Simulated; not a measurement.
Calculated with an electronic-structure code (gas phase, PBE0-D4/def2-TZVP geometries, no zero-point term in ΔE). CCSD(T)/CBS adds triple-zeta CCSD(T) − MP2 to the extrapolated MP2 energy (def2 sets, frozen cores). Functionals use def2-TZVPP. def2 core potentials past Kr. For In, Se, Ti outer-core shells are correlated without core-valence functions, which leaves a few kJ/mol of doubt a bond. Scalar relativity is left out up to krypton. Each species was taken in one conformer, which may not be the lowest.

Reaction (redistribution): `C[Se][Ti]([Cl])([Cl])[Se]C` + `[F][InH][Cl]` → `C[Se][Ti]([Cl])([Cl])[Cl]` + `C[Se][InH][F]`

```tsv
level	ΔE (kJ/mol)	difference from CCSD(T)/CBS
LDA (SPW92)	-49.8	-14.6
r2SCAN-D4	-42.9	-7.7
r2SCANh-D4	-42.4	-7.2
r2SCAN0-D4	-42.0	-6.8
PBE-QIDH	-33.5	1.7
PBE	-46.2	-11.0
r2SCAN0	-44.0	-8.8
RPA@PBE/def2-TZVPP	-31.8	3.4
CCSD(T)/def2-TZVPP	-32.8	2.4
HF/CBS(def2)	-44.7	-9.5
CCSD(T)/CBS	-35.2	0
```

Largest T1 diagnostic among the species: 0.025, so the coupled-cluster value is less sure than usual.

At CCSD(T), def2-SVP lies +7.4 kJ/mol from the extrapolated value and def2-TZVPP +2.4 kJ/mol. Leaving LDA and LC-ωPBE aside and taking each functional with its dispersion term where it has one, the values spread over 9.4 kJ/mol, from r2SCAN-D4 to PBE-QIDH. LDA lies −3.6 kJ/mol from PBE without D4. The D4 term adds +7.2 kJ/mol with B3LYP and +4.5 kJ/mol with PBE0; it sums over pairs of atoms, weighted by their polarisabilities, and B3LYP, whose exchange is more repulsive, gets the larger term.

CCSD(T)/CBS has its own doubt, a few kJ/mol and more with outer-core shells, so smaller differences from it don't rank the levels.

B3LYP here is the variant with VWN-RPA as its local correlation; programs differ in this.

Wall times of runs on species here (4 to 13 atoms): PBE0-D4/def2-TZVPP single point (4 runs), 1 to 12 s each on 2 to 4 threads, plus one NVIDIA H100 GPU for 2 of the runs; PBE0-D4/def2-TZVP vibrational analysis (4 runs), 14 s to 3.2 min each on 2 to 4 threads, plus one NVIDIA H100 GPU for 2 of the runs. They ran on AMD EPYC 7R13 or Arm Neoverse V1 (where recorded). Some hosts and some GPUs were shared, so the times are rough. The program was a development build.
